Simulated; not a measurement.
Results of a calculation; reference values are marked as such.
Numerical settings for the hassium ion Hs+, [Rn] 5f14 6d5 7s2. Level of theory: non-relativistic Kohn-Sham, LDA (Slater exchange, Perdew-Wang correlation), spin-polarised, spherical densities, point nucleus; open shells are filled with parallel spins first (spin-orbit coupling, left out, can overturn this in heavy ions); relativity is left out, which matters for an element this heavy (a radial shooting solver on a logarithmic mesh with Libxc functionals). The defaults (mesh step 0.008 in ln r, mesh end at 40 bohr or more with all orbitals vanishing there, Anderson mixing 0.5 over 9 steps, residual threshold near 1e-9 with the energy settled to 1e-9 hartree or 1e-11 of itself, here a cap of 59 iterations) give E = -37546.683 hartree and 7s at -11.138 eV in 14 iterations. Run on one thread of a shared host, so times are rough (Arm Neoverse N1): 0.36 s of CPU time, 0.36 s wall, 14 iterations on 2686 mesh points. Changes against that run (0 stands for a change within the tolerance of the run):

| setting | iterations | converged | E (mhartree) | e(7s) (meV) | CPU (s) |
|---|---|---|---|---|---|
| mesh step in ln r 0.003 | 14 | yes | 0 | 0 | 0.94 |
| mesh step in ln r 0.12 | 4 | no | diverged | - | 0.03 |
| mesh step in ln r 0.2 | 4 | no | diverged | - | 0.02 |
| mesh end (bohr) 20 | 14 | yes | 0 | 0 | 0.35 |
| mesh end (bohr) 8 | 14 | yes | +1.95 | +84.2 | 0.34 |
| residual threshold 1e-16 | 59 | no | 0 | 0 | 0.78 |
| residual threshold 0.1 | 9 | yes | 0 | +0.61 | 0.28 |
| mixing 0.01 | 23 | yes | 0 | 0 | 0.57 |
| linear mixing, mixing 0.8 | 59 | no | 0 | -0.0471 | 1.3 |
| linear mixing, mixing 1 | 59 | no | +2.87e+05 | -5.69e+05 | 4.1 |
| mixing history 2 | 18 | yes | 0 | 0 | 0.42 |
| iteration cap 2 | 2 | no | +413 | -6.2e+03 | 0.08 |

Settings that end as converged yet miss the energy by more than 1 mhartree: mesh end (bohr) 8 (+0.00195 hartree). A mesh that ends early acts as a hard wall.
